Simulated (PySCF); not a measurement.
**17O chemical shifts**

No relativistic terms, rapidly exchanging positions averaged, one computed conformer, no solvent model. GIAO PBE0/pcSseg-1 shieldings; coordinates at the GFN2-xTB level; PySCF 2.14.0 with density-fitted response routines.

Shieldings were converted by a linear fit to measured shifts: 17O (scatter 10.7 ppm rms, 12.2 ppm with the 3 outliers that the fit left out vs liquid water, solution or neat liquid). A few per cent of atoms miss by over 2 rms, more outside the fitted compound classes.

Q: Give the 17O shifts of `CC[P@](=O)(O)C(F)=C(F)F`, `CC(=O)[C@@H](C[SiH3])C(Cl)=C=O`, `C=C(C)[P@@](=O)(O)C(F)(F)F`.

A: 
```json
{"compound": "[CH3:1][CH2:2][P@:3](=[O:4])([OH:5])[C:6]([F:7])=[C:8]([F:9])[F:10]", "environment": "O4: P=O oxygen", "δ (ppm)": "104.5"}
{"compound": "[CH3:1][CH2:2][P@:3](=[O:4])([OH:5])[C:6]([F:7])=[C:8]([F:9])[F:10]", "environment": "O5: oxygen bonded to P, H", "δ (ppm)": "53.9"}
{"compound": "[CH3:1][C:2](=[O:3])[C@@H:4]([CH2:5][SiH3:6])[C:7]([Cl:8])=[C:9]=[O:10]", "environment": "O3: ketone oxygen", "δ (ppm)": "536.4"}
{"compound": "[CH3:1][C:2](=[O:3])[C@@H:4]([CH2:5][SiH3:6])[C:7]([Cl:8])=[C:9]=[O:10]", "environment": "O10: carbonyl oxygen", "δ (ppm)": "379.8"}
{"compound": "[CH2:1]=[C:2]([CH3:3])[P@@:4](=[O:5])([OH:6])[C:7]([F:8])([F:9])[F:10]", "environment": "O5: P=O oxygen", "δ (ppm)": "81.1"}
{"compound": "[CH2:1]=[C:2]([CH3:3])[P@@:4](=[O:5])([OH:6])[C:7]([F:8])([F:9])[F:10]", "environment": "O6: oxygen bonded to P, H", "δ (ppm)": "46.7"}
```

Q: Order these by 17O shift, lowest first.
A. C#Cc1pc(C)oc1C=C
B. C#C[P@H](=O)c1ccccc1
C. O=c1cc1S

A: B (25.4 ppm, P=O oxygen), C (235.5 ppm, carbonyl oxygen), A (278.1 ppm, aromatic ring oxygen).

Cost: 6 timed runs behind this (PBE0/pcSseg-1 NMR shielding; inputs of 7 to 19 atoms) took 13 to 68 s of wall time each (median 45 s), on one thread of various Arm Neoverse and Intel Xeon processors (where recorded). Some hosts were shared with other jobs.
